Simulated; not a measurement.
Ideal-gas functions of `C[SiH]([O])F` radical at 298.15 K and 1 bar, from a frequency run at PBE0-D4/def2-TZVP.

Molar mass 79.13 g/mol, point group C1 (symmetry number 1), electronic degeneracy 2, moments of inertia 74.453, 80.193, 133.884 u Å². Harmonic wavenumbers (cm⁻¹, unscaled): 128, 178, 258, 307, 579, 679, 749, 790, 833, 870, 962, 1261, 1437, 1445, 2218, 3060, 3148, 3160.

Use S(trans) = R[1.5 ln M + 2.5 ln T − 1.1517]; rotational temperatures θ = 24.2544 K / I; S(rot) = R[ln(√π/σ · √(T³/θAθBθC)) + 1.5]; for each mode x = 1.438777 ν̃/T, S = R[x/(eˣ − 1) − ln(1 − e⁻ˣ)] and H = RT x/(eˣ − 1); 1 cm⁻¹ = 0.0119627 kJ/mol; R = 8.31446 J/(mol·K).

**Question.** By hand: the entropy, in J/(mol·K).

**Answer.** Translation 163.4. Rotation: θ = 0.3258, 0.3025, 0.1812 K, giving 105.0. Vibration, mode by mode: 12.45, 9.83, 7.01, 5.77, 2.04, 1.39, 1.06, 0.90, 0.76, 0.66, 0.46, 0.13, 0.06, 0.06, 0.00, 0.00, 0.00, 0.00, in all 42.6. Electronic 5.8. Sum 316.8 J/(mol·K).

**Question.** By hand: H − E and G − E in kJ/mol, counted from the electronic energy.

**Answer.** Zero-point energy ½ × 22062 × 0.0119627 = 132.0; thermal vibration 7.4; translation, rotation and pV give 4 RT = 9.9. H − E = 149.3 kJ/mol, and G − E = 149.3 − 298.15 × 316.8/1000 = 54.8 kJ/mol.

Vibration gives 13 % of the entropy, 12.5 J/(mol·K) of it from the mode under 150 cm⁻¹: soft modes count most, and the harmonic formula is weakest for them. The sum counts one conformer and one mirror image; others add a mixing term.

Wall-clock times of runs on this molecule (8 atoms): PBE0-D4/def2-TZVP relaxation, 62 s; PBE0-D4/def2-TZVP vibrational analysis, 2 min. They ran on 2 threads of AMD EPYC 7R13. The hosts were shared, so the times are rough. The program was a development build.
